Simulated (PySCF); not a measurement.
A series of related compounds: Ga(OCMe2)Cl3 (SMILES CC(C)=[O]->[Ga]([Cl])([Cl])[Cl]); Ga(AsH3)Cl3 ([Cl][Ga]([Cl])([Cl])<-[AsH3], AsCl3GaH3); Ga(NH3)Cl3 (SMILES [NH3]->[Ga]([Cl])([Cl])[Cl]); SMILES [O+]#[C-]->[Ga]([Cl])([Cl])[Cl], CCl3GaO; SMILES C[O](C)->[Ga]([Cl])([Cl])[Cl], C2H6Cl3GaO.

Computed data (PySCF 2.14.0 with density-fitted response routines): σ from GIAO-B3LYP/pcSseg-1 (pcSseg-2 on Ga), PBE0-D3(BJ)/def2-SVP structure. Non-relativistic, a single conformation, one averaged value for each set of equivalent atoms, no solvent.

Scale: 71Ga (1798.95 ppm) vs [Ga(H2O)6]3+; 35Cl (930.46 ppm) vs HCl (reference shieldings calculated alike).

(1) How does the 71Ga shift change along the series?

(2) How does the 35Cl shift change along the series?

## Answers

(1) 
| compound | change | δ (ppm) | HOMO–LUMO gap (eV) |
| --- | --- | --- | --- |
| Ga(OCMe2)Cl3 | donor: NH3 to OCMe2 | 321 | 5.45 |
| Ga(AsH3)Cl3 | donor: NH3 to AsH3 | 351 | 7.01 |
| Ga(NH3)Cl3 | base | 350 | 7.37 |
| Ga(CO)Cl3 | donor: NH3 to CO | 331 | 5.85 |
| Ga(OMe2)Cl3 | donor: NH3 to OMe2 | 341 | 7.46 |

(2) 
```csv
compound,change,δ (ppm),HOMO–LUMO gap (eV)
Ga(OCMe2)Cl3,donor: NH3 to OCMe2,19,5.45
Ga(AsH3)Cl3,donor: NH3 to AsH3,66,7.01
Ga(NH3)Cl3,base,10,7.37
Ga(CO)Cl3,donor: NH3 to CO,55,5.85
Ga(OMe2)Cl3,donor: NH3 to OMe2,9,7.46
```

Relativistic effects, spin–orbit coupling among them, are left out; they matter for As, Ga and for the light atoms bonded to it.

Time and hardware: 5 timed runs behind this (B3LYP/pcSseg-1 Ga:pcSseg-2 NMR shielding; inputs of 6 to 14 atoms) needed 17 to 51 s of wall time each (median 32 s), on one thread of Arm Neoverse V1 or Intel Xeon Platinum 8259CL. The hosts were shared, so the times are rough.
